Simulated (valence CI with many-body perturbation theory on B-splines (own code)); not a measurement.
The numbers below are computed, except where a source is named.
# W XXXIV: what the settings do

Method: configuration interaction combined with many-body perturbation theory (CI+MBPT): five valence electrons over a frozen Dirac-Fock core [Kr], radial functions for each j: 6 s, 6 p, 5 d, 5 f, 1 g, with the one-electron correlation potential Σ1, the two-electron term Σ2, the three-electron term Σ3, Breit, model QED; selected CI, second order for the rest, scaled by the run's own slope (own B-spline code, finite nucleus).

The last digits are not significant, and no measured levels were compared; by estimate large intervals hold to a few tenths of a per cent, small ones and those within an open d or f shell to about a per cent. Only levels of the ground parity were solved; by the run's estimate the other parity begins above the list, which can be wrong where configurations are misplaced.

The reference run has the lowest level (4d3/2^4 4d5/2) J=5/2 and an ionisation energy of 1383.86 eV. Its largest variational space holds 9998 state functions.

Levels are named by their leading jj configuration (3d3/2^4 stands for four electrons in 3d with j = 3/2), which in mixed levels can hold well under half, so a name can repeat and another be missing. Letters in brackets count levels of one name in rising energy.

Changed runs:
A. cutoff of virtual states (hartree) 10952 → 4800
B. averaging of valence orbitals over low configurations on → off
C. factor on the speed of light 1 → 10; QED terms on → off
D. scale of Σ2 1 → -1 (bad on purpose)

Excitation energies of the reference run in cm⁻¹, and shifts in cm⁻¹:

```csv
Level,Reference,A,B,D
(4d3/2^3 4d5/2^2) J=5/2 [a],102385,-3.2,+15,-1145
(4d3/2^3 4d5/2^2) J=7/2 [a],139845,-3.1,+15,+3436
(4d3/2^3 4d5/2^2) J=3/2 [a],143849,-3.2,+7.3,+41
(4d3/2^3 4d5/2^2) J=11/2,147644,-3.1,+17,+7051
(4d3/2^3 4d5/2^2) J=9/2,159680,-3.2,+17,+6204
(4d3/2^3 4d5/2^2) J=5/2 [b],167673,-3.4,+13,+3856
(4d3/2^3 4d5/2^2) J=1/2,174693,-3.5,+6.6,+652
(4d3/2^3 4d5/2^2) J=7/2 [b],183227,-3.2,+12,+6684
(4d3/2^3 4d5/2^2) J=3/2 [b],226563,-3.7,-11,-491
(4d3/2^2 4d5/2^3) J=5/2 [a],241702,-6.2,+18,-1995
(4d3/2^2 4d5/2^3) J=7/2 [a],264760,-6.5,+27,+2551
(4d3/2^2 4d5/2^3) J=11/2,270096,-6.4,+31,+6791
Ionisation energy (eV),1383.86,-0.0011,+0.0083,-6.27
```

Run C ends with another lowest level, (4d3/2^2 4d5/2^3) J=5/2, and an ionisation energy of 1399.57 eV.

Timing: 5 timed runs behind this needed 58 to 78 s of wall time each (median 63 s), on one thread of Arm Neoverse V1. The hosts were shared with other jobs.
